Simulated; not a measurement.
Shift of the 1s eigenvalue on ionisation to the NIST ground configuration of the next ion, ion minus parent (eV) across the periodic table, neutral atoms in their NIST ground configurations, period by period with the f blocks last; some elements are not shown. Calculated with a radial shooting solver on a logarithmic mesh with Libxc functionals: Dirac Kohn-Sham, PBE, spin-unpolarised, spherical densities, finite nucleus; open shells are shared between the two j in proportion to 2j + 1; Fermi nuclear charge, rms radius of each element as measured or else 0.836 A^(1/3) + 0.57 fm.

He -23.37
Li -8.56  Be -11.58  B -13.04  C -15.01  N -16.96  O -18.87  F -20.75  Ne -22.60
Mg -9.22  Al -8.49  Si -9.68  P -10.85  S -11.98  Cl -13.10  Ar -14.19
K -6.18  Ca -7.04  Sc -7.12  Ti -7.39  V -3.13  Cr -7.05  Mn -8.30  Fe -8.59  Co -3.33  Ni -3.39  Cu -8.64  Zn -9.71  Ga -8.34  Ge -9.11  As -9.88  Se -10.64  Br -11.37  Kr -12.09
Rb -5.79  Sr -6.43  Zr -6.75  Nb -6.44  Mo -6.78  Tc -7.60  Ru -7.39  Rh -7.67  Pd -11.33  Ag -8.20  Cd -8.85  In -7.51  Sn -8.06  Sb -8.62  Te -9.16  I -9.69  Xe -10.21
Cs -5.25  Ba -5.75  Lu -8.78  Hf -9.25  Ta -7.26  W -7.54  Re -7.81  Os -8.08  Ir -8.35  Pt -8.24  Au -8.51  Hg -9.09  Tl -7.35  Pb -7.79  Bi -8.24  Po -8.68  At -9.12  Rn -9.54
Fr -5.30  Ra -5.73  Lr -5.51  Rf -8.34  Db -8.75  Sg -9.16  Bh -9.56  Hs -9.94
La -3.81  Ce -3.91  Pr -5.82  Nd -5.93  Pm -6.03  Sm -6.12  Eu -6.21  Gd -6.38  Tb -6.38  Dy -6.45  Ho -6.53  Er -6.60  Tm -6.68  Yb -6.75
Ac -7.12  Th -7.51  Pa -7.22  U -7.35  Np -6.18  Pu -6.11  Am -6.26  Cm -7.72  Bk -6.50  Cf -6.61  Es -6.71  Fm -6.81  Md -6.91  No -7.00

Cost: 210 timed runs behind this took 0.02 to 3.2 s of wall time each (median 0.14 s), on one thread (processor not recorded).
